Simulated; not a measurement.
Reactions of `[CH3][GeH2][O]C=S`.

Isolated molecules relaxed with PBE0-D4/def2-TZVP; ΔE leaves out vibrations. CBS: MP2 limit from def2 TZ/QZ plus the TZ coupled-cluster correction, frozen cores. This one scheme is used for every species. Functionals use def2-TZVPP. For Br, Ge, Se outer-core shells are correlated without core-valence functions, which leaves a few kJ/mol of doubt a bond. Scalar relativity is left out up to krypton. Each species was taken in one conformer, which may not be the lowest.

| reaction | HF/CBS(def2) (kcal/mol) | PBE0-D4 (kcal/mol) | r2SCAN-D4 (kcal/mol) | PBE-D4 (kcal/mol) |
| --- | --- | --- | --- | --- |
| `[CH3][GeH2][O]C=S` + `C[SiH2]O` → `C[SiH2][O][GeH2][CH3]` + `OC=S` | -1.9 | -1.5 | -1.3 | -0.9 |
| `[CH3][GeH2][O]C=S` + `N=CO` → `[CH3][GeH2]/[N]=C\O` + `OC=S` | 13.1 | 9.1 | 9.7 | 8.7 |
| `[CH3][GeH2][O]C=S` + `O=CF` → `[CH3][GeH2][F]` + `O=COC=S` | -7.9 | -5.9 | -6.0 | -5.3 |
| `[CH3][GeH2][O]C=S` + `BO` → `B[O][GeH2][CH3]` + `OC=S` | 2.1 | 2.3 | 2.2 | 2.4 |
| `[CH3][GeH2][O]C=S` + CH₃NH₂ → `[CH3][GeH2][CH2]N` + `OC=S` | 19.8 | 14.0 | 15.4 | 13.7 |
| `[CH3][GeH2][O]C=S` + `C=C(O)Br` → `[CH3][GeH2][Br]` + `C=C(O)OC=S` | -17.0 | -15.2 | -14.4 | -13.4 |
| `[CH3][GeH2][O]C=S` + `O=C[SeH]` → `[CH3][GeH2][SeH]` + `O=COC=S` | -11.0 | -9.4 | -7.0 | -6.6 |
| `[CH3][GeH2][O]C=S` + `C=N` → `[CH3][GeH2][CH]=N` + `OC=S` | 18.6 | 12.3 | 13.1 | 11.4 |

Q: Give the CCSD(T)/CBS values in the same order. (Best estimate.)

A: the program gave: -1.5, 9.5, -6.9, 2.2, 14.6, -12.4, -8.7, 13.5 kcal/mol.

Largest T1 diagnostic: 0.018, for `O=COC=S`.

Wall times of runs on species here (4 to 15 atoms): PBE-D4/def2-TZVPP single point (20 runs), 0.5 to 8 s each on 2 to 4 threads, plus one NVIDIA H100 GPU for one of the runs; PBE0-D4/def2-TZVP vibrational analysis (13 runs), 5.5 s to 2.1 min each on 2 to 4 threads. They ran on various AMD EPYC, Arm Neoverse and Intel Xeon processors (where recorded). Some hosts and some GPUs were shared, and the program was a development build.
